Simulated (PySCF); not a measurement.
Point-charge models of `C[SiH2][SiH2]C1CC1` against its computed dipole.

Coordinates (PBE0-D3(BJ)/def2-SVP, Å) and charges (e) from the PBE0/pcSseg-1 density (PySCF):

```json
{"atom": "C1", "x": "2.580", "y": "-0.664", "z": "-0.277", "Mulliken": "-0.6278", "IAO": "-0.6920", "Hirshfeld": "-0.2067", "ESP-fitted": "-0.5129"}
{"atom": "Si2", "x": "1.701", "y": "0.817", "z": "0.497", "Mulliken": "+0.2545", "IAO": "+0.4434", "Hirshfeld": "+0.2446", "ESP-fitted": "+0.4825"}
{"atom": "Si3", "x": "-0.121", "y": "1.538", "z": "-0.805", "Mulliken": "+0.4160", "IAO": "+0.4517", "Hirshfeld": "+0.2382", "ESP-fitted": "+0.0951"}
{"atom": "C4", "x": "-1.617", "y": "0.429", "z": "-0.593", "Mulliken": "-0.5303", "IAO": "-0.4084", "Hirshfeld": "-0.1334", "ESP-fitted": "-0.1898"}
{"atom": "C5", "x": "-2.012", "y": "-0.094", "z": "0.767", "Mulliken": "-0.2166", "IAO": "-0.2741", "Hirshfeld": "-0.0863", "ESP-fitted": "-0.2924"}
{"atom": "C6", "x": "-1.481", "y": "-1.037", "z": "-0.260", "Mulliken": "-0.2267", "IAO": "-0.2721", "Hirshfeld": "-0.0863", "ESP-fitted": "-0.3207"}
{"atom": "H7", "x": "3.458", "y": "-0.951", "z": "0.321", "Mulliken": "+0.1512", "IAO": "+0.1562", "Hirshfeld": "+0.0449", "ESP-fitted": "+0.1322"}
{"atom": "H8", "x": "1.913", "y": "-1.538", "z": "-0.345", "Mulliken": "+0.1500", "IAO": "+0.1491", "Hirshfeld": "+0.0418", "ESP-fitted": "+0.1203"}
{"atom": "H9", "x": "2.921", "y": "-0.419", "z": "-1.294", "Mulliken": "+0.1493", "IAO": "+0.1552", "Hirshfeld": "+0.0441", "ESP-fitted": "+0.1294"}
{"atom": "H10", "x": "1.242", "y": "0.470", "z": "1.882", "Mulliken": "-0.0585", "IAO": "-0.1116", "Hirshfeld": "-0.0809", "ESP-fitted": "-0.1323"}
{"atom": "H11", "x": "2.665", "y": "1.957", "z": "0.626", "Mulliken": "-0.0520", "IAO": "-0.1022", "Hirshfeld": "-0.0806", "ESP-fitted": "-0.1410"}
{"atom": "H12", "x": "0.313", "y": "1.551", "z": "-2.241", "Mulliken": "-0.0689", "IAO": "-0.1104", "Hirshfeld": "-0.0834", "ESP-fitted": "-0.0618"}
{"atom": "H13", "x": "-0.473", "y": "2.948", "z": "-0.438", "Mulliken": "-0.0603", "IAO": "-0.1075", "Hirshfeld": "-0.0818", "ESP-fitted": "-0.0685"}
{"atom": "H14", "x": "-2.457", "y": "0.678", "z": "-1.253", "Mulliken": "+0.1546", "IAO": "+0.1515", "Hirshfeld": "+0.0451", "ESP-fitted": "+0.1669"}
{"atom": "H15", "x": "-1.376", "y": "0.148", "z": "1.625", "Mulliken": "+0.1444", "IAO": "+0.1416", "Hirshfeld": "+0.0417", "ESP-fitted": "+0.1373"}
{"atom": "H16", "x": "-3.079", "y": "-0.133", "z": "1.006", "Mulliken": "+0.1365", "IAO": "+0.1481", "Hirshfeld": "+0.0490", "ESP-fitted": "+0.1500"}
{"atom": "H17", "x": "-2.176", "y": "-1.734", "z": "-0.736", "Mulliken": "+0.1362", "IAO": "+0.1484", "Hirshfeld": "+0.0489", "ESP-fitted": "+0.1533"}
{"atom": "H18", "x": "-0.478", "y": "-1.451", "z": "-0.113", "Mulliken": "+0.1485", "IAO": "+0.1331", "Hirshfeld": "+0.0410", "ESP-fitted": "+0.1526"}
```

Task: Compute μ = Σ q r for each scheme (1 e·Å = 4.803 D) and compare with the dipole of the full density.

Result: The full density gives (-0.37, -1.03, -0.14) D, 1.10 D in size; dipole vectors point from the negative to the positive end.

```tsv
scheme	μx	μy	μz	size (D)	share of the full size (%)	angle to the full dipole (°)
Mulliken	0.33	0.47	0.36	0.68	62	151
IAO	0.02	0.57	0.16	0.60	54	161
Hirshfeld	-0.06	-0.30	0.03	0.30	28	15
ESP-fitted	-0.35	-1.03	-0.11	1.10	100	2
```

Task: Which set comes closest?

Result: Length of the difference vector: ESP-fitted 0.04 D, Hirshfeld 0.81 D, IAO 1.67 D, Mulliken 1.73 D. Closest: ESP-fitted. 

Task: What is left for the Hirshfeld atoms' own dipoles?

Result: The Hirshfeld atoms' densities add up to the full density, so μ = Σ q r + Σ (atomic dipoles). The atomic dipoles sum to (-0.37, -1.03, -0.14) − (-0.06, -0.30, 0.03) = (-0.31, -0.73, -0.17) D, 0.81 D in size.

Task: With the origin at the mean of the coordinates, (0.085, 0.140, -0.091) Å, which are the largest single terms, by size, of the ESP-fitted dipole along the direction of the full one?

Result: Si2 -2.89, C6 -2.53, H17 +1.91, H11 +1.80, H18 +1.23 D; all 18 atoms together +1.09 D. The single terms depend on the origin, their sum doesn't.

Task: Give the size of the full dipole in other units.

Result: 1.10 D = 0.432 au = 0.229 e·Å = 3.66 × 10⁻³⁰ C·m.

Geometry: PBE0-D3(BJ)/def2-SVP, one conformer, isolated molecule.

The run behind these numbers computed NMR shieldings as well. On one thread of an Arm Neoverse N1, no GPU, on a shared host, this took 35 s.

Conformer computed: `[CH3:1][SiH2:2][SiH2:3][CH:4]1[CH2:5][CH2:6]1`: C1–Si2–Si3–C4 77°, Si2–Si3–C4–C5 42°.
